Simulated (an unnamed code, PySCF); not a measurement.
Al2(mu-OMe)2(Cl)4 (C2H6Al2Cl4O2), SMILES [O](C)[Al]([Cl])[Cl].[Al]([O]C)([Cl])[Cl] (of the two monomers; the molecule is their bridged dimer), neutral, multiplicity 1.

The structure is a stationary point at r2SCAN-D4/def2-SVP. The isomer is the one that the SMILES or the coordinates give; other isomers of the formula were not compared. Other conformers were not sampled.

Vertical ionisation energy (IE) and electron affinity (EA) in eV. Rows of orbital energies are one-electron estimates. Where ΔSCF, EOM or ADC give a negative EA the extra electron is unbound and the value depends on the basis.

```csv
level,IE,EA
"−ε(HOMO), −ε(LUMO), ωB97X/def2-SVP (PySCF)",11.27,-1.88
"ΔSCF, PBE0/def2-SVPD (unnamed code), final states of multiplicity 2 and 2",10.66,-0.33
```

**Question.** What vertical singlet–triplet gap does ΔSCF give with PBE0/def2-SVPD (unnamed code)? (An estimate is asked for; the answer gives what the named calculation found.)

**Answer.** 7.23 eV (triplet above singlet where positive).
